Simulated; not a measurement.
## Cost against result

Saddle point of CH₇FSi₂, singlet (CH₇FSi₂ ([CH3][SiH2][SiH2][F]) → CH₅FSi ([CH3][SiH2][F]) + SiH₂; bonds formed: Si1–F3; bonds broken: Si1–Si2, Si2–F3), PBE0-D4/def2-TZVP structure:

```
atom    x (Å)    y (Å)    z (Å)
 Si1  -0.5821  -0.6707  -0.1870
 Si2   1.0873   0.8690  -1.2888
  F3   1.1043  -0.9423  -0.8536
  H4   2.3944   1.2705  -0.6660
  H5   1.4770   0.7638  -2.7349
  H6  -0.6198  -2.1310   0.1216
  H7  -1.6444  -0.4591  -1.2005
  C8  -0.7797   0.2022   1.4467
  H9   0.1683   0.1977   1.9915
 H10  -1.0933   1.2375   1.3152
 H11  -1.5120  -0.3376   2.0557
```

Barriers are electronic and count from the start structure reached by relaxing down the imaginary mode.

Computed with an electronic-structure code (basis: as named in each row); correlated methods freeze the cores. B3LYP uses VWN-RPA correlation. Extrapolation: Hartree–Fock as exp(−7.88 √X), correlation as X^−2.97.

Times are rough, for one single point on 4 threads of a shared host (Arm Neoverse V2).

The estimate by CCSD(T) at an estimated basis limit (MP2 extrapolated from triple and quadruple zeta, plus CCSD(T) − MP2 in triple zeta) is 221.4 kJ/mol.

```json
{"method": "HF", "basis": "STO-3G", "time (s)": "under 1", "barrier (kJ/mol)": "278.3", "method less estimate": "56.9"}
{"method": "PBE-D4", "basis": "STO-3G", "time (s)": "under 1", "barrier (kJ/mol)": "172.0", "method less estimate": "-49.4"}
{"method": "SPW92", "basis": "def2-SVP", "time (s)": "under 1", "barrier (kJ/mol)": "175.9", "method less estimate": "-45.5"}
{"method": "B3LYP-D4", "basis": "6-31G", "time (s)": "under 1", "barrier (kJ/mol)": "176.4", "method less estimate": "-45.0"}
{"method": "PBE-D4", "basis": "def2-SVP", "time (s)": "under 1", "barrier (kJ/mol)": "184.0", "method less estimate": "-37.4"}
{"method": "PBE0-D4", "basis": "def2-SVP", "time (s)": "under 1", "barrier (kJ/mol)": "200.4", "method less estimate": "-21.0"}
{"method": "SPW92", "basis": "def2-TZVPP", "time (s)": "1", "barrier (kJ/mol)": "193.0", "method less estimate": "-28.4"}
{"method": "PBE-D4", "basis": "def2-TZVPP", "time (s)": "2", "barrier (kJ/mol)": "201.1", "method less estimate": "-20.3"}
{"method": "BLYP-D4", "basis": "def2-TZVPP", "time (s)": "2", "barrier (kJ/mol)": "202.6", "method less estimate": "-18.8"}
{"method": "B3LYP-D4", "basis": "def2-TZVPP", "time (s)": "2", "barrier (kJ/mol)": "215.8", "method less estimate": "-5.6"}
{"method": "BHLYP-D4", "basis": "def2-TZVPP", "time (s)": "2", "barrier (kJ/mol)": "232.9", "method less estimate": "11.5"}
{"method": "PBE0-D4", "basis": "def2-TZVPP", "time (s)": "2", "barrier (kJ/mol)": "217.6", "method less estimate": "-3.8"}
{"method": "CAM-B3LYP-D4", "basis": "def2-TZVPP", "time (s)": "2", "barrier (kJ/mol)": "221.6", "method less estimate": "0.2"}
{"method": "CCSD(T)", "basis": "def2-SVP", "time (s)": "2", "barrier (kJ/mol)": "207.8", "method less estimate": "-13.6"}
{"method": "r2SCAN-D4", "basis": "def2-TZVPP", "time (s)": "3", "barrier (kJ/mol)": "214.9", "method less estimate": "-6.5"}
{"method": "wB97M-V", "basis": "def2-SVP", "time (s)": "3", "barrier (kJ/mol)": "188.4", "method less estimate": "-33.0"}
{"method": "r2SCAN0-D4", "basis": "def2-TZVPP", "time (s)": "4", "barrier (kJ/mol)": "224.7", "method less estimate": "3.3"}
{"method": "RPA on PBE", "basis": "def2-TZVPP", "time (s)": "4", "barrier (kJ/mol)": "211.6", "method less estimate": "-9.8"}
{"method": "B2PLYP", "basis": "def2-TZVPP", "time (s)": "4", "barrier (kJ/mol)": "221.2", "method less estimate": "-0.2"}
{"method": "PBE-QIDH", "basis": "def2-TZVPP", "time (s)": "4", "barrier (kJ/mol)": "228.5", "method less estimate": "7.1"}
{"method": "wB97X-V", "basis": "def2-TZVPP", "time (s)": "6", "barrier (kJ/mol)": "223.6", "method less estimate": "2.2"}
{"method": "B97M-V", "basis": "def2-TZVPP", "time (s)": "6", "barrier (kJ/mol)": "213.4", "method less estimate": "-8.0"}
{"method": "wB97M-V", "basis": "def2-TZVPP", "time (s)": "7", "barrier (kJ/mol)": "206.0", "method less estimate": "-15.4"}
{"method": "MP2", "basis": "def2-QZVPP", "time (s)": "16", "barrier (kJ/mol)": "224.0", "method less estimate": "2.6"}
{"method": "CCSD(T)", "basis": "def2-TZVPP", "time (s)": "82", "barrier (kJ/mol)": "221.6", "method less estimate": "0.2"}
```

All methods are single points on the PBE0-D4 structures.

The T1 diagnostic stays at or below 0.013.

Losses and insertions of silylenes and their heavier kin drive the gas-phase chemistry of silicon and germanium vapour deposition.

Labels in which every atom is bracketed show which atoms are joined, not bond orders.
